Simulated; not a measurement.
A set of 12 reactions (hydrolysis), with CCSD(T)/CBS values in kJ/mol:

| reaction | ΔE |
| --- | --- |
| `OCNBF` + H₂O → `OBNCO` + H–F | 16.3 |
| `FCC(CF)C(F)F` + H₂O → `OC(CF)C(F)F` + `CF` | 57.5 |
| `B/C=C(\F)Cl` + H₂O → `O/C=C(/F)Cl` + BH₃ | 127.7 |
| `[CH3][In]([NH2])[Br]` + H₂O → `[CH3][In]([NH2])[OH]` + HBr | 117.4 |
| `[CH3][SnH]([NH2])[OH]` + H₂O → `[CH3][SnH]([OH])[OH]` + NH₃ | -28.4 |
| `N#CB(N)O` + H₂O → `NB(O)O` + `C#N` | -51.0 |
| `C[S][Cd][NH2]` + H₂O → `[NH2][Cd][OH]` + CH₃SH | 74.8 |
| `[OH][In]([F])[CH2]F` + H₂O → `[OH][In]([OH])[F]` + `CF` | -49.9 |
| `[CH3][Mg][CH3]` + H₂O → `[CH3][Mg][OH]` + CH₄ | -142.4 |
| `N=C[CH2][GaH][NH2]` + H₂O → `[NH2][GaH][OH]` + `CC=N` | -60.5 |
| `C=C[Si](N)(O)F` + H₂O → `C=C[Si](O)(O)F` + NH₃ | -45.4 |
| `[OH][GeH]([F])[F]` + H₂O → `[OH][GeH]([OH])[F]` + H–F | 24.8 |

Isolated molecules relaxed with PBE0-D4/def2-TZVP; ΔE leaves out vibrations. CBS: MP2 limit from def2 TZ/QZ plus the TZ coupled-cluster correction, frozen cores. This one scheme is used for every species. Double bonds are as drawn, so ΔE can hold a change between cis and trans. Functionals use def2-TZVPP. B3LYP here is the variant with VWN-RPA as its local correlation; programs differ in this. def2 core potentials past Kr. For Br, Cd, Ga, Ge, In, Mg, Sn outer-core shells are correlated without core-valence functions, which leaves a few kJ/mol of doubt a bond. Scalar relativity is left out up to krypton. Each species was taken in one conformer, which may not be the lowest.

Problem. Give the mean, mean absolute and largest difference (level minus CCSD(T)/CBS, kJ/mol) for: r2SCAN-D4, B3LYP-D4, ωB97M-V, r2SCAN, PBE0, HF/def2-TZVPP, MP2/def2-TZVPP, SCS-MP2/def2-TZVPP, CCSD/def2-TZVPP, CCSD(T)/def2-TZVPP, SCS-MP2/def2-QZVPP, HF/CBS(def2), MP2/CBS(def2), CCSD/CBS(def2). (An estimate is asked.)

Solution. Computed: 
```tsv
level	mean	mean absolute	largest
r2SCAN-D4	-2.0	3.8	-7.6
B3LYP-D4	-2.5	4.4	-11.2
ωB97M-V	-1.5	3.2	-5.7
r2SCAN	-2.5	4.3	-8.8
PBE0	0.2	3.4	-9.3
HF/def2-TZVPP	-6.9	13.5	-25.1
MP2/def2-TZVPP	-0.3	2.0	5.9
SCS-MP2/def2-TZVPP	-3.5	4.0	-9.6
CCSD/def2-TZVPP	-2.5	3.0	-7.3
CCSD(T)/def2-TZVPP	-1.8	2.1	-4.8
SCS-MP2/def2-QZVPP	-2.6	3.2	-8.2
HF/CBS(def2)	-7.3	13.9	-26.1
MP2/CBS(def2)	1.6	3.3	9.2
CCSD/CBS(def2)	-0.6	1.5	-2.7
```

The largest T1 diagnostic in the set is 0.017, for `[OH][In]([OH])[F]` (customary mark 0.02).

CCSD(T)/CBS is a level of theory with its own doubt, and the functionals carry their triple-zeta basis error, so these figures describe this set and don't rank the functionals.

Wall times of runs on species here (2 to 14 atoms): PBE0-D4/def2-TZVPP single point (34 runs), 0.15 to 7.5 s each on 2 to 8 threads, plus one NVIDIA H100 GPU for one of the runs; B97M-V/def2-TZVPP single point (29 runs), 0.45 to 12 s each on 2 to 8 threads, plus one NVIDIA H100 GPU for one of the runs; MP2/def2-QZVPP single point (22 runs), 3.4 to 34 s each on 2 to 8 threads, plus one NVIDIA H100 GPU for one of the runs; PBE0-D4/def2-TZVP vibrational analysis (29 runs), 0.8 s to 3.8 min each on 2 to 8 threads, plus one NVIDIA H100 GPU for one of the runs. They ran on various AMD EPYC, Arm Neoverse and Intel Xeon processors (where recorded). Some hosts and some GPUs were shared, and the program was a development build.
